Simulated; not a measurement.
Compare A (`[SeH]C1CC=N1`) with its isomer B (`CC([SeH])=C=N`).

Isolated molecules relaxed with PBE0-D4/def2-TZVP; ΔE leaves out vibrations. CCSD(T)/CBS is the MP2 limit (def2-TZVPP, def2-QZVPP) plus CCSD(T) − MP2 in def2-TZVPP, frozen cores. Functionals use def2-TZVPP. B3LYP here is the variant with VWN-RPA as its local correlation; programs differ in this. For Se outer-core shells are correlated without core-valence functions, which leaves a few kJ/mol of doubt a bond. Scalar relativity is left out up to krypton. One conformer a species, not always the lowest.

A:

```xyz
10

Se    1.296   -1.402    1.134
C     0.571   -0.198   -0.212
C    -0.288    0.945    0.376
C    -1.314    0.278   -0.482
N    -0.616   -0.691   -0.946
H     1.804   -2.375    0.158
H     1.372    0.107   -0.885
H    -0.471    0.893    1.452
H     0.008    1.962    0.108
H    -2.361    0.481   -0.702
```

B:

```xyz
10

C     0.090    0.166   -1.360
C     0.226    0.173    0.129
Se    1.951    0.153    0.952
C    -0.779    0.241    0.964
N    -1.703    0.440    1.734
H     0.646    0.998   -1.800
H    -0.958    0.255   -1.657
H     0.489   -0.759   -1.785
H     2.218   -1.281    0.732
H    -2.179   -0.386    2.091
```

**Question.** Which is lower in electronic energy at CCSD(T)/CBS, and by how much? (Estimate.)

**Answer.** The calculation gave: B, by 21.5 kJ/mol.

**Question.** Give E(B) − E(A) in kJ/mol with B3LYP, CCSD/def2-TZVPP, r2SCAN-D4, B2PLYP, PBE-D4, B3LYP-D4, HF/def2-TZVPP. (Estimate.)

**Answer.** The calculation gave: B3LYP -51.5, CCSD/def2-TZVPP -22.5, r2SCAN-D4 -45.1, B2PLYP -42.1, PBE-D4 -40.9, B3LYP-D4 -49.7, HF/def2-TZVPP -36.1. None reverses the order clearly.

Largest T1 diagnostic: 0.012.

From PBE to PBE0 (25 % exact exchange), in def2-TZVPP and without D4, E(B) − E(A) moves by +11.6 kJ/mol. In def2-TZVPP, CCSD(T) changes the Hartree–Fock value by +12.7 kJ/mol (the triples alone add −1.0 kJ/mol) and MP2 changes it by +11.3 kJ/mol.

Wall-clock times of runs on species here (10 atoms): PBE-D4/def2-TZVPP single point (2 runs), 1.4 to 3.1 s each; PBE0-D4/def2-TZVPP single point (2 runs), 2 to 3.6 s each; r2SCAN-D4/def2-TZVPP single point (2 runs), 2.8 to 6.5 s each; MP2/def2-QZVPP single point (2 runs), 16 to 37 s each; CCSD(T)/def2-TZVPP single point (2 runs), 53 s to 4.2 min each; PBE0-D4/def2-TZVP vibrational analysis, 2.7 min. They ran on 4 threads of Arm Neoverse V1 or Intel Xeon 6975P-C (where recorded). Some hosts were shared with other jobs. The program was a development build.
